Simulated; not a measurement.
Consider the redistribution: `BC[SiH3]` + `[AlH2][SiH2]P` → `[AlH2][SiH2]BC[SiH3]` + PH₃.

Computed with an electronic-structure code on PBE0-D4/def2-TZVP structures; ΔE is electronic, products minus reactants. CBS: MP2 limit from def2 TZ/QZ plus the TZ coupled-cluster correction, frozen cores. This one scheme is used for every species. DFT in def2-TZVPP. B3LYP here is the variant with VWN-RPA as its local correlation; programs differ in this. Each species was taken in one conformer, which may not be the lowest.

```
             level  ΔE (kJ/mol)  difference from CCSD(T)/CBS
         r2SCAN-D4         19.2                         -4.1
           PBE0-D4         20.1                         -3.2
          B3LYP-D4         20.9                         -2.4
           ωB97X-V         23.8                          0.5
            r2SCAN         20.4                         -2.9
              PBE0         22.8                         -0.5
     HF/def2-QZVPP         36.6                         13.3
    MP2/def2-QZVPP         27.6                          4.3
SCS-MP2/def2-QZVPP         28.7                          5.4
      HF/CBS(def2)         36.7                         13.4
       CCSD(T)/CBS         23.3                            0
```

Largest T1 diagnostic among the species: 0.014.

The D4 term adds −3.9 kJ/mol with B3LYP and −2.7 kJ/mol with PBE0; it sums over pairs of atoms, weighted by their polarisabilities, and B3LYP, whose exchange is more repulsive, gets the larger term. In def2-TZVPP, CCSD(T) changes the Hartree–Fock value by −16.1 kJ/mol (the triples alone add −2.1 kJ/mol) and MP2 changes it by −10.6 kJ/mol.

CCSD(T)/CBS has its own doubt, a few kJ/mol and more with outer-core shells, so smaller differences from it don't rank the levels.

Wall times of runs on species here (4 to 15 atoms): PBE0-D4/def2-TZVPP single point (4 runs), 0.65 to 5 s each on 2 to 4 threads; wB97X-V/def2-TZVPP single point (4 runs), 2 to 12 s each on 2 to 4 threads; PBE0-D4/def2-TZVP relaxation (4 runs), 2.5 to 83 s each on 2 to 4 threads; PBE0-D4/def2-TZVP vibrational analysis (3 runs), 8.5 to 96 s each on 2 threads. They ran on various Arm Neoverse and Intel Xeon processors (where recorded). Some hosts were shared with other jobs. The program was a development build.
